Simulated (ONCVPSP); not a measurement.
Building the ONCV potential for caesium (PBE, fully relativistic).

```
Element                 : Cs
Generator               : ONCVPSP 4.0.1
Type                    : optimised norm-conserving Vanderbilt (ONCV)
Functional              : PBE
Relativity              : fully relativistic
Frozen core             : [Kr] 4d10 5s2
Valence charge          : 7
Reference configuration : 5p6 6s0.75 6p0.25
Partial waves           : 6s: rc 3.40 bohr, ncon 4, nbas 7, qcut 1.8 1/bohr, 2 projectors, debl 2.5 Ha; 5p+6p: rc 3.60 bohr, ncon 4, nbas 8, qcut 4.4 1/bohr, 2 projectors; d scattering state at 0.45 Ha: rc 2.95 bohr, ncon 4, nbas 9, qcut 3.6 1/bohr, 2 projectors, debl 2.6 Ha
Local potential         : polynomial inside 2.45 bohr (lpopt 5, dvloc0 1 Ha)
Core correction         : Teter function, fcfact 3.5, rcfact 1
```

Open shells are filled in proportion to 2j + 1.

All-electron outer shells of the reference configuration (PBE, scalar-relativistic, ld1.x):

```
shell  level (eV)  outermost node (bohr)  outermost maximum (bohr)
   5s      -27.06                   0.82                      1.54
   5p      -13.84                   0.89                      1.79
   6s       -2.25                   2.11                      4.74
   6p       -0.90                   2.60                      6.72
```

Problem. Is a potential produced?

Solution. No. ONCVPSP 4.0.1 stopped with "optimize: ERROR ps0norm > uunorm, code will stop": the continuity conditions at rc already need more norm inside rc than the all-electron wave has, so norm conservation cannot be met. It happened in the s channel.

Time and hardware: the ONCVPSP run behind this lasted 0.7 s of wall time on one thread (processor not recorded).
